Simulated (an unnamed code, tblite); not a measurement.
Cost and result up the ladder for Co(NO)(CO)2(CNMe) (C₄H₃CoN₂O₃) (13 atoms). The state is a singlet with charge 0. Geometry: r2SCAN-D4/def2-SVP.

```xyz
13

Co    1.3527   -0.6483    0.2065
N     2.0270   -1.4139   -1.0796
O     2.5286   -1.9634   -1.9683
C     2.2800    0.7211    0.8686
O     2.9020    1.5961    1.2843
C     1.0362   -1.6692    1.6316
O     0.8526   -2.3495    2.5420
C    -0.2861    0.1025   -0.1306
N    -1.3352    0.5773   -0.3765
C    -2.5849    1.1458   -0.6827
H    -2.4682    1.9473   -1.4290
H    -3.0407    1.5736    0.2237
H    -3.2641    0.3808   -1.0900
```

The unnamed code on 4 threads of Arm Neoverse V1 on a shared host; xTB runs through tblite. Times are rough, summed over both states, and most runs start from the orbitals of an earlier one. No level here is sound enough to serve as a yardstick. The other state is a triplet at its own geometry.

The xTB rows come from tblite. At PBE0-D4/def2-TZVP a broken-symmetry singlet of charge 0 lies 0.86 eV below the triplet, each at its own geometry.

Run but left out: HF/STO-3G (singlet: restricted singlet, unstable in another Hartree–Fock run and untested here); PBE0-D4/def2-TZVP (singlet: restricted singlet, unstable towards broken spin symmetry); r2SCAN0-D4/def2-TZVP (triplet: ⟨S²⟩ 2.31, where a pure state has 2.00).

xTB has no spin-polarisation term.

```tsv
level	functions	wall time	triplet − singlet (eV)
GFN2-xTB	48	-	1.87
GFN1-xTB	51	-	2.16
PBE-D4/def2-TZVP (with forces)	342	17 s	1.56
r2SCAN-D4/def2-TZVP	342	32 s	1.30
B97M-V/def2-TZVP	342	61 s	1.17
```
